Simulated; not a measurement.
Ga(C5H4Me) (C6H7Ga). Total charge 0; singlet. Geometry PBE-D4/def2-SVP.

Cartesian coordinates in Å:
```
C -0.0740 -0.3363 0.4194
C -0.0902 -1.1178 1.7013
C -0.9106 0.7805 0.0923
C -0.6379 1.1769 -1.2551
C 0.3758 0.3136 -1.7686
C 0.7261 -0.6137 -0.7368
Ga 1.4025 1.6220 0.0406
H 0.8956 -1.5766 1.9142
H -0.8325 -1.9436 1.6514
H -0.3662 -0.4821 2.5660
H -1.6490 1.2397 0.7631
H -1.1214 2.0004 -1.7959
H 0.8114 0.3543 -2.7750
H 1.4704 -1.4172 -0.8170
```

B3LYP takes the VWN-RPA correlation.

(1) Estimate the orbital energies around the gap (eV) with HF/STO-3G, PBE-D4/def2-TZVP, r2SCAN-D4/def2-TZVP, B97M-V/def2-TZVP, B3LYP-D4/def2-TZVP.

Answers

(1) 
```tsv
orbital	HF/STO-3G	PBE-D4/def2-TZVP	r2SCAN-D4/def2-TZVP	B97M-V/def2-TZVP	B3LYP-D4/def2-TZVP
HOMO−13	-14.69	-16.07	-16.98	-17.25	-17.87
HOMO−12	-13.70	-13.21	-13.89	-14.04	-14.76
HOMO−11	-13.60	-12.88	-13.51	-13.62	-14.38
HOMO−10	-13.34	-12.12	-12.67	-12.73	-13.54
HOMO−9	-12.61	-10.80	-11.23	-11.17	-12.02
HOMO−8	-12.15	-10.09	-10.52	-10.58	-11.40
HOMO−7	-7.33	-9.56	-9.95	-9.95	-10.77
HOMO−6	-7.25	-9.32	-9.73	-9.80	-10.64
HOMO−5	-6.95	-9.22	-9.61	-9.69	-10.50
HOMO−4	-6.95	-8.89	-9.25	-9.34	-10.11
HOMO−3	-6.90	-8.37	-8.71	-8.80	-9.60
HOMO−2	-6.63	-6.08	-6.28	-6.09	-6.87
HOMO−1	-6.60	-5.82	-6.03	-5.94	-6.54
HOMO	-5.21	-5.58	-5.77	-5.69	-6.29
LUMO	6.69	-0.89	-0.67	-0.79	-0.41
LUMO+1	7.00	-0.80	-0.57	-0.68	-0.31
LUMO+2	9.32	0.11	0.35	0.34	0.67
LUMO+3	9.53	0.12	0.38	0.41	0.90
LUMO+4	9.63	0.23	0.73	0.46	0.91
LUMO+5	15.89	0.83	1.66	0.98	1.29
```

Cost: 5 timed runs behind this (inputs of 14 atoms) took 0.6 to 10 s of wall time each (median 4.3 s), on 4 threads of Intel Xeon at 2.6 GHz. Of these: PBE-D4/def2-TZVP single point, 3.3 s; B3LYP-D4/def2-TZVP single point, 4.3 s; r2SCAN-D4/def2-TZVP single point, 4.8 s; B97M-V/def2-TZVP single point, 10 s. This isn't a like-for-like benchmark. The hosts were shared with other jobs. The program was a development build.
